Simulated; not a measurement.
Input for In(H)(Cl)2(MeCN) (C2H4Cl2InN), SMILES CC#N.[Cl][InH][Cl] (of its parts, which are bonded in the computed structure), neutral, multiplicity 1, PBE0-D3(BJ)/def2-SVP.

Input:
```yaml
crystal:
  periodic: [false, false, false]
  atoms:
    - {symbol: In, position_ang: [-0.73981415, 0.42468951, 0.18024682]}
    - {symbol: H, position_ang: [-2.31633504, 0.09659554, 0.65688412]}
    - {symbol: Cl, position_ang: [0.86640471, 1.19878498, 1.63061943]}
    - {symbol: Cl, position_ang: [-0.16478192, 0.84432156, -2.00649516]}
    - {symbol: C, position_ang: [2.16993485, -3.12410919, -0.39216944]}
    - {symbol: C, position_ang: [0.99159025, -2.38818790, -0.08327133]}
    - {symbol: N, position_ang: [0.03614054, -1.80642584, 0.16728188]}
    - {symbol: H, position_ang: [2.78949909, -3.20912156, 0.50047866]}
    - {symbol: H, position_ang: [2.72290134, -2.59270962, -1.16739408]}
    - {symbol: H, position_ang: [1.90510630, -4.11859797, -0.75050369]}
basis:
  gaussian:
    orbitals: def2-SVP
hamiltonian:
  xc: pbe0
  dispersion: d3bj
relax: {f_tol: 0.002, max_steps: 200}
```

It prints:

```
WARN dft: RAYON_NUM_THREADS=1 ignored (pool sized by the plan → 1); use --threads N
Functional definition: PBE0
integrals: 0.09 GiB planned
1403 factors; integrals over basis functions are off by at most 3.4e-4 eV
mean field: 0.73 GiB planned
mean field evaluation 1: about -33823.1773 eV, gradient 4.4e1 eV
mean field evaluation 2: about -33820.2792 eV, gradient 5.8e1 eV
mean field evaluation 4: about -33827.5989 eV, gradient 1.9e0 eV
mean field evaluation 8: about -33827.6614 eV, gradient 1.7e-1 eV
mean field evaluation 16: about -33827.6614 eV, gradient 2.0e-5 eV
mean field -33827.66141970 eV, -1243.1436279614 hartree, gradient 2.0e-5 eV, S^2 0.000000; 0 other end points of the search recorded, 0 dependent functions left out
the calculation of the forces begins
reference -33827.66145967 eV, -1243.1436294304 hartree; 39, 39 occupied and 85, 85 virtual orbitals, 1403 factors
relax step   1: F+E_penalty+E_count = -33827.89709944 eV  Δ(F+E_penalty+E_count) = +0.000e0 eV  max|allowed force component| = 9.701e-1 eV/Å  Δτ_max = 0.0000 Å  (27 SCF iters, accepted)
these checks for a lower state are left out or cut short: starts, cluster_reference, orbital_swaps, neighbouring_geometries, increment
integrals: 0.09 GiB planned
1403 factors; integrals over basis functions are off by at most 3.9e-4 eV
mean field: 0.73 GiB planned
mean field -33827.78773136 eV, -1243.1482698295 hartree, gradient 1.8e-5 eV, S^2 0.000000; 0 other end points of the search recorded, 0 dependent functions left out
the calculation of the forces begins
[...]
integrals: 0.09 GiB planned
1403 factors; integrals over basis functions are off by at most 4.7e-4 eV
mean field: 0.73 GiB planned
mean field -33827.82012693 eV, -1243.1494603448 hartree, gradient 4.8e-6 eV, S^2 0.000000; 0 other end points of the search recorded, 0 dependent functions left out
the calculation of the forces begins
reference -33827.82016818 eV, -1243.1494618605 hartree; 39, 39 occupied and 85, 85 virtual orbitals, 1403 factors
relax step  27: F+E_penalty+E_count = -33828.04147911 eV  Δ(F+E_penalty+E_count) = -1.624e-5 eV  max|allowed force component| = 1.235e-3 eV/Å  Δτ_max = 0.0040 Å  (23 SCF iters, accepted)
these checks for a lower state are left out or cut short: starts, cluster_reference, orbital_swaps, neighbouring_geometries, increment
integrals: 0.09 GiB planned
1403 factors; integrals over basis functions are off by at most 4.7e-4 eV
mean field: 0.73 GiB planned
mean field -33827.82012978 eV, -1243.1494604494 hartree, gradient 2.4e-5 eV, S^2 0.000000; 0 other end points of the search recorded, 0 dependent functions left out
the calculation of the forces begins
reference -33827.82017103 eV, -1243.1494619654 hartree; 39, 39 occupied and 85, 85 virtual orbitals, 1403 factors
relax step  28: F+E_penalty+E_count = -33828.04149735 eV  Δ(F+E_penalty+E_count) = -1.824e-5 eV  max|allowed force component| = 2.606e-3 eV/Å  Δτ_max = 0.0154 Å  (23 SCF iters, accepted)
these checks for a lower state are left out or cut short: starts, cluster_reference, orbital_swaps, neighbouring_geometries, increment
integrals: 0.09 GiB planned
1403 factors; integrals over basis functions are off by at most 4.7e-4 eV
mean field: 0.73 GiB planned
mean field evaluation 192: about -33827.7629 eV, gradient 8.0e-2 eV
mean field -33827.81501327 eV, -1243.1492724210 hartree, gradient 1.9e-5 eV, S^2 0.000000; 0 other end points of the search recorded, 0 dependent functions left out
the calculation of the forces begins
reference -33827.81505464 eV, -1243.1492739416 hartree; 39, 39 occupied and 85, 85 virtual orbitals, 1403 factors
relax step  29: F+E_penalty+E_count = -33828.03638411 eV  Δ(F+E_penalty+E_count) = +5.113e-3 eV  max|allowed force component| = 2.876e-1 eV/Å  Δτ_max = 0.1489 Å  (30 SCF iters, rejected (line search))
these checks for a lower state are left out or cut short: starts, cluster_reference, orbital_swaps, neighbouring_geometries, increment
integrals: 0.09 GiB planned
1403 factors; integrals over basis functions are off by at most 4.7e-4 eV
mean field: 0.73 GiB planned
mean field -33827.82014078 eV, -1243.1494608536 hartree, gradient 2.6e-5 eV, S^2 0.000000; 0 other end points of the search recorded, 0 dependent functions left out
the calculation of the forces begins
reference -33827.82018204 eV, -1243.1494623698 hartree; 39, 39 occupied and 85, 85 virtual orbitals, 1403 factors
relax step  30: F+E_penalty+E_count = -33828.04150406 eV  Δ(F+E_penalty+E_count) = -6.710e-6 eV  max|allowed force component| = 1.838e-3 eV/Å  Δτ_max = 0.0053 Å  (22 SCF iters, accepted)
these checks for a lower state are left out or cut short: starts, cluster_reference, orbital_swaps, neighbouring_geometries, increment
integrals: 0.09 GiB planned
1403 factors; integrals over basis functions are off by at most 4.7e-4 eV
mean field: 0.73 GiB planned
mean field -33827.81990593 eV, -1243.1494522231 hartree, gradient 2.0e-5 eV, S^2 0.000000; 0 other end points of the search recorded, 0 dependent functions left out
the calculation of the forces begins
reference -33827.81994727 eV, -1243.1494537422 hartree; 39, 39 occupied and 85, 85 virtual orbitals, 1403 factors
relax step  31: F+E_penalty+E_count = -33828.04124373 eV  Δ(F+E_penalty+E_count) = +2.603e-4 eV  max|allowed force component| = 7.589e-2 eV/Å  Δτ_max = 0.0832 Å  (30 SCF iters, rejected (line search))
these checks for a lower state are left out or cut short: starts, cluster_reference, orbital_swaps, neighbouring_geometries, increment
integrals: 0.09 GiB planned
1403 factors; integrals over basis functions are off by at most 4.7e-4 eV
mean field: 0.73 GiB planned
mean field -33827.82014972 eV, -1243.1494611820 hartree, gradient 1.4e-5 eV, S^2 0.000000; 0 other end points of the search recorded, 0 dependent functions left out
the calculation of the forces begins
reference -33827.82019099 eV, -1243.1494626987 hartree; 39, 39 occupied and 85, 85 virtual orbitals, 1403 factors
relax step  32: F+E_penalty+E_count = -33828.04152563 eV  Δ(F+E_penalty+E_count) = -2.158e-5 eV  max|allowed force component| = 2.207e-3 eV/Å  Δτ_max = 0.0191 Å  (23 SCF iters, accepted)
these checks for a lower state are left out or cut short: starts, cluster_reference, orbital_swaps, neighbouring_geometries, increment
integrals: 0.09 GiB planned
1403 factors; integrals over basis functions are off by at most 4.7e-4 eV
mean field: 0.73 GiB planned
mean field -33827.82020272 eV, -1243.1494631298 hartree, gradient 2.0e-5 eV, S^2 0.000000; 0 other end points of the search recorded, 0 dependent functions left out
the calculation of the forces begins
reference -33827.82024405 eV, -1243.1494646487 hartree; 39, 39 occupied and 85, 85 virtual orbitals, 1403 factors
relax step  33: F+E_penalty+E_count = -33828.04146440 eV  Δ(F+E_penalty+E_count) = +6.124e-5 eV  max|allowed force component| = 3.525e-2 eV/Å  Δτ_max = 0.0478 Å  (31 SCF iters, rejected (line search))
these checks for a lower state are left out or cut short: starts, cluster_reference, orbital_swaps, neighbouring_geometries, increment
integrals: 0.09 GiB planned
1403 factors; integrals over basis functions are off by at most 4.7e-4 eV
mean field: 0.73 GiB planned
mean field evaluation 224: about -33827.7654 eV, gradient 8.4e-1 eV
mean field -33827.82014779 eV, -1243.1494611113 hartree, gradient 2.0e-5 eV, S^2 0.000000; 0 other end points of the search recorded, 0 dependent functions left out
the calculation of the forces begins
reference -33827.82018908 eV, -1243.1494626286 hartree; 39, 39 occupied and 85, 85 virtual orbitals, 1403 factors
relax step  34: F+E_penalty+E_count = -33828.04154473 eV  Δ(F+E_penalty+E_count) = -1.909e-5 eV  max|allowed force component| = 3.686e-3 eV/Å  Δτ_max = 0.0229 Å  (31 SCF iters, accepted)
these checks for a lower state are left out or cut short: starts, cluster_reference, orbital_swaps, neighbouring_geometries, increment
integrals: 0.09 GiB planned
1403 factors; integrals over basis functions are off by at most 4.7e-4 eV
mean field: 0.73 GiB planned
mean field -33827.82022384 eV, -1243.1494639060 hartree, gradient 2.1e-5 eV, S^2 0.000000; 0 other end points of the search recorded, 0 dependent functions left out
the calculation of the forces begins
reference -33827.82026516 eV, -1243.1494654244 hartree; 39, 39 occupied and 85, 85 virtual orbitals, 1403 factors
relax step  35: F+E_penalty+E_count = -33828.04152400 eV  Δ(F+E_penalty+E_count) = +2.073e-5 eV  max|allowed force component| = 1.195e-2 eV/Å  Δτ_max = 0.0243 Å  (31 SCF iters, rejected (line search))
these checks for a lower state are left out or cut short: starts, cluster_reference, orbital_swaps, neighbouring_geometries, increment
integrals: 0.09 GiB planned
1403 factors; integrals over basis functions are off by at most 4.7e-4 eV
mean field: 0.73 GiB planned
mean field -33827.82021796 eV, -1243.1494636901 hartree, gradient 2.0e-5 eV, S^2 0.000000; 0 other end points of the search recorded, 0 dependent functions left out
the calculation of the forces begins
reference -33827.82025927 eV, -1243.1494652079 hartree; 39, 39 occupied and 85, 85 virtual orbitals, 1403 factors
relax step  36: F+E_penalty+E_count = -33828.04155809 eV  Δ(F+E_penalty+E_count) = -1.337e-5 eV  max|allowed force component| = 2.332e-3 eV/Å  Δτ_max = 0.0119 Å  (23 SCF iters, accepted)
these checks for a lower state are left out or cut short: starts, cluster_reference, orbital_swaps, neighbouring_geometries, increment
integrals: 0.09 GiB planned
1403 factors; integrals over basis functions are off by at most 4.7e-4 eV
mean field: 0.73 GiB planned
mean field -33827.82012722 eV, -1243.1494603554 hartree, gradient 2.6e-5 eV, S^2 0.000000; 0 other end points of the search recorded, 0 dependent functions left out
the calculation of the forces begins
reference -33827.82016852 eV, -1243.1494618732 hartree; 39, 39 occupied and 85, 85 virtual orbitals, 1403 factors
relax step  37: F+E_penalty+E_count = -33828.04154719 eV  Δ(F+E_penalty+E_count) = +1.090e-5 eV  max|allowed force component| = 4.970e-3 eV/Å  Δτ_max = 0.0123 Å  (23 SCF iters, rejected (line search))
these checks for a lower state are left out or cut short: starts, cluster_reference, orbital_swaps, neighbouring_geometries, increment
integrals: 0.09 GiB planned
1403 factors; integrals over basis functions are off by at most 4.7e-4 eV
mean field: 0.73 GiB planned
mean field -33827.82020328 eV, -1243.1494631504 hartree, gradient 1.1e-5 eV, S^2 0.000000; 0 other end points of the search recorded, 0 dependent functions left out
the calculation of the forces begins
reference -33827.82024458 eV, -1243.1494646683 hartree; 39, 39 occupied and 85, 85 virtual orbitals, 1403 factors
relax step  38: F+E_penalty+E_count = -33828.04156698 eV  Δ(F+E_penalty+E_count) = -8.890e-6 eV  max|allowed force component| = 5.164e-4 eV/Å  Δτ_max = 0.0060 Å  (23 SCF iters, accepted)
integrals: 0.09 GiB planned
1403 factors; integrals over basis functions are off by at most 4.7e-4 eV
mean field: 0.73 GiB planned
mean field evaluation 256: about -33827.7680 eV, gradient 2.4e-1 eV
mean field -33827.82020328 eV, -1243.1494631504 hartree, gradient 1.1e-5 eV, S^2 0.000000; 1 other end points of the search recorded, 0 dependent functions left out
the calculation of the forces begins
reference -33827.82024458 eV, -1243.1494646683 hartree; 39, 39 occupied and 85, 85 virtual orbitals, 1403 factors
Total energy: -33828.04160829 eV, -1243.1575996344 hartree
Atom 0 at    -0.861447     0.491536     0.208210 Å, force     0.000115    -0.000516     0.000062 eV/Å
Atom 1 at    -2.435804    -0.036412     0.613683 Å, force    -0.000137     0.000224    -0.000289 eV/Å
Atom 2 at     0.600485     1.414784     1.823546 Å, force     0.000037     0.000157     0.000048 eV/Å
Atom 3 at    -0.316236     1.236010    -1.970986 Å, force    -0.000139     0.000290     0.000275 eV/Å
Atom 4 at     2.225165    -3.300593    -0.396642 Å, force    -0.000345     0.000148    -0.000184 eV/Å
Atom 5 at     1.195518    -2.309361    -0.177075 Å, force     0.000250    -0.000146     0.000072 eV/Å
Atom 6 at     0.381246    -1.512599    -0.004276 Å, force     0.000130    -0.000126    -0.000256 eV/Å
Atom 7 at     2.952510    -3.265783     0.427005 Å, force    -0.000052     0.000023    -0.000481 eV/Å
Atom 8 at     2.741761    -3.089017    -1.343862 Å, force    -0.000282    -0.000468     0.000465 eV/Å
Atom 9 at     1.777447    -4.303325    -0.443925 Å, force     0.000423     0.000414     0.000289 eV/Å
Dipole moment:     0.557407    -1.630455    -0.070676 e Å
```

The run converged.

Cost: about 5 core-minutes (a rough figure).
